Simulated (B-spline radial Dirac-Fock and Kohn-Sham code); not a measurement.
## X-ray emission lines of Fm³⁺

System: the Fm³⁺ ion, [Rn] 5f11.

Input file task.json (cfg lists n, l and occupation; rrms is the nuclear radius in fm):

```json
{"items": [{
  "Z": 100,
  "q": 3,
  "cfg": [[1, 0, 2], [2, 0, 2], [2, 1, 6], [3, 0, 2], [3, 1, 6], [3, 2, 10], [4, 0, 2], [4, 1, 6], [4, 2, 10], [4, 3, 14], [5, 0, 2], [5, 1, 6], [5, 2, 10], [5, 3, 11], [6, 0, 2], [6, 1, 6]],
  "A": 257,
  "rrms": 5.8852,
  "do": ["binding"]
}]}
```

Run with: `python xray_run.py task.json out`

Model: Dirac-Fock (average of configuration) total-energy differences with a finite nucleus, the Breit interaction including its frequency dependence, and self-energy and vacuum-polarisation corrections. Program: a radial finite-basis atomic code. A line energy is the difference of two single-hole energies; the list is a selection of electric-dipole transitions between resolved j subshells. No correlation.

```csv
line,energy (keV),wavelength (Å)
K-P3,141.902,0.087373
K-P2,141.885,0.087383
K-O3,141.641,0.087534
K-O2,141.546,0.087593
Kβ2' (K-N3),140.535,0.088223
Kβ2'' (K-N2),140.160,0.088459
Kβ1 (K-M3),136.504,0.090829
Kβ3 (K-M2),135.134,0.091749
Kα1 (K-L3),121.053,0.10242
Kα2 (K-L2),115.278,0.10755
L1-P3,27.567,0.44975
L1-P2,27.551,0.45002
```

Values without a named source are computed, but for edge energies of neutral atoms, which are taken from tables.
